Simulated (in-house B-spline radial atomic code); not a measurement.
Orbital energies and mean radii along the 43-electron series, configuration [Kr] 4d7. The effective charge is n√(-2ε), a non-relativistic measure. Computed with an all-electron radial atomic-structure program (B-spline basis): Dirac-Hartree-Fock, average of the configuration, finite nuclei.

For ions that NIST doesn't list, the configuration is carried over from the isoelectronic series.

```csv
ion,Z,energy of 3d5/2 (Eh),mean radius of 3d5/2 (bohr),energy of 3p3/2 (Eh),mean radius of 3p3/2 (bohr),energy of 4p1/2 (Eh),mean radius of 4p1/2 (bohr),effective charge of 3d5/2
Fl71+,114,-399.11,0.10655,-445.89,0.11771,-255.44,0.20412,84.758
Mc72+,115,-408.56,0.10544,-456.49,0.1164,-263.1,0.20081,85.756
Lv73+,116,?,?,?,?,?,?,?
Ts74+,117,?,?,?,?,?,?,?
Og75+,118,-437.58,0.10224,-489.08,0.11264,-287.22,0.19113,88.749
```

Fill in the row of Lv73+.

energy of 3d5/2 (Eh): -418.13; mean radius of 3d5/2 (bohr): 0.10435; energy of 3p3/2 (Eh): -467.22; mean radius of 3p3/2 (bohr): 0.11513; energy of 4p1/2 (Eh): -270.94; mean radius of 4p1/2 (bohr): 0.19754; effective charge of 3d5/2: 86.754.

Fill in the row of Ts74+.

energy of 3d5/2 (Eh): -427.8; mean radius of 3d5/2 (bohr): 0.10328; energy of 3p3/2 (Eh): -478.08; mean radius of 3p3/2 (bohr): 0.11387; energy of 4p1/2 (Eh): -278.98; mean radius of 4p1/2 (bohr): 0.19432; effective charge of 3d5/2: 87.752.

How does the screening of 3d5/2 change?

Z less the effective charge goes from 29.24 at Z = 114 to 29.25 at Z = 118.

Run times: 5 timed runs behind this took 0.54 to 1.1 s of wall time each (median 0.69 s), on one thread (processor not recorded).
